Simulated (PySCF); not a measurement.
phosphorus atom (P), quartet.

The PySCF input:
```python
from pyscf import gto, scf, cc

mol = gto.Mole()
mol.atom = '''
    P     0.000000    0.000000    0.000000
'''
mol.basis = 'def2-tzvp'
mol.charge = 0
mol.spin = 3
mol.verbose = 4
mol.build()

mf = scf.UHF(mol)
mf.kernel()

mycc = cc.CCSD(mf)
mycc.kernel()
print('E(CCSD) = %.10f' % mycc.e_tot)
mf.analyze()
```

Task: Estimate the SCF-reference HOMO energy that CCSD/def2-TZVP (PySCF) returns for this input.

Result: -10.65 eV

Task: What is the computed coupled-cluster correlation energy (without the perturbative part) (CCSD/def2-TZVP)?

Result: -0.2000 Eh

These values belong to the state on which the SCF converged, which isn't shown to be the lowest.
